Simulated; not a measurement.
The numbers below are computed, except where a source is named.
Correlation energies from several functionals, in hartree. Species: Cl2+ [Ne] 3s2 3p3; Ra+ [Rn] 7s1; Tl3+ [Xe] 4f14 5d10. Code: a radial shooting solver on a logarithmic mesh with Libxc functionals. Model: non-relativistic Kohn-Sham, exchange-only B88, spin-polarised, spherical densities, point nucleus. Every spin shell is full or empty, so the densities are truly spherical. Functionals are evaluated on that one density, not self-consistently.

functional      Cl2+      Ra+     Tl3+
PW92         -1.1949  -9.1459  -8.3059
VWN5         -1.2011  -9.1820  -8.3399
Wigner      -0.70530  -4.6783  -4.2506
PBEsol      -0.65032  -6.0431  -5.4684
P86         -0.63057  -6.0764  -5.4867
AM05         -1.0832  -8.6302  -7.8338
OP (B88)    -0.57940  -4.6413  -4.2385
r2SCAN      -0.55798  -5.4584  -4.9166
B95         -0.65438  -6.7347  -6.0827
Tao-Mo      -0.50713  -5.2850  -4.7847

Time and hardware: 3 timed runs behind this needed 0.18 to 0.46 s of wall time each, on one thread (processor not recorded).
